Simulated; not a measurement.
Coupled-cluster run, C₂H₃BClFS, SMILES `F/C=C(\Cl)BS`.

```yaml
crystal:
  periodic: [false, false, false]
  atoms:
    - {symbol: F, position_ang: [1.252360, -1.988292, -1.639358]}
    - {symbol: C, position_ang: [0.904540, -1.254596, -0.601088]}
    - {symbol: C, position_ang: [0.037157, -0.240491, -0.661812]}
    - {symbol: Cl, position_ang: [-0.694682, 0.166470, -2.170951]}
    - {symbol: B, position_ang: [-0.278644, 0.530758, 0.623150]}
    - {symbol: S, position_ang: [-1.427134, 1.885548, 0.584161]}
    - {symbol: H, position_ang: [1.391713, -1.550978, 0.320748]}
    - {symbol: H, position_ang: [0.254759, 0.208764, 1.639919]}
    - {symbol: H, position_ang: [-1.351468, 2.196617, 1.888131]}
basis:
  gaussian: {orbitals: def2-TZVPP}
correlation: {method: ccsd_t}
```

```sh
$ dft run in.yaml --threads 4 --pin off --events-out ev --progress --plain --max-ram 10444MiB
```

Log, shortened:

```
Functional definition: HF
1520 factors; integrals over basis functions are off by at most 1.1e-3 eV
mean field evaluation 1: about -28807.2428 eV, gradient 2.7e1 eV
mean field evaluation 2: about -28807.5680 eV, gradient 2.7e1 eV
mean field evaluation 4: about -28809.8722 eV, gradient 4.5e0 eV
mean field evaluation 8: about -28809.9311 eV, gradient 2.7e-1 eV
mean field evaluation 16: about -28809.9316 eV, gradient 1.4e-6 eV
mean field -28809.93163809 eV, -1058.7454596268 hartree, gradient 1.4e-6 eV, S^2 0.000000; 0 other end points of the search recorded, 0 dependent functions left out
14 core orbitals not correlated: weight in the atoms' cores, before any rotation towards them, 1.000 or more for the frozen orbitals, at most 0.000 for the correlated occupied ones
reference -28809.93163809 eV, -1058.7454596268 hartree; 17, 17 occupied and 219, 219 virtual orbitals, 1520 factors
second order -27.84148516 eV of doubles, -0.00000000 eV of singles
cycle   1  -28.30470471 eV  change   -4.6e-1 eV  update   1.2e-1
cycle   2  -28.98026826 eV  change   -6.8e-1 eV  update   3.8e-2
cycle   3  -29.14993068 eV  change   -1.7e-1 eV  update   2.1e-2
cycle   4  -29.13805469 eV  change    1.2e-2 eV  update   6.0e-3
cycle   5  -29.13265342 eV  change    5.4e-3 eV  update   2.9e-3
cycle   6  -29.13371525 eV  change   -1.1e-3 eV  update   1.2e-3
cycle   7  -29.13347306 eV  change    2.4e-4 eV  update   4.6e-4
cycle   8  -29.13326346 eV  change    2.1e-4 eV  update   1.9e-4
cycle   9  -29.13334928 eV  change   -8.6e-5 eV  update   7.1e-5
cycle  10  -29.13337809 eV  change   -2.9e-5 eV  update   2.5e-5
perturbative correction -1.31436112 eV, -0.0483018802 hartree
Total energy: -28840.37937729 eV, -1059.8643934043 hartree
```

Run time 3.1 min (4 threads of an Arm Neoverse V1 on a shared host); peak host memory 5.3 GiB.

MP2 recovers 91.4 % of the CCSD(T) correlation energy and the triples give 4.3 %; T1 = 0.0136.
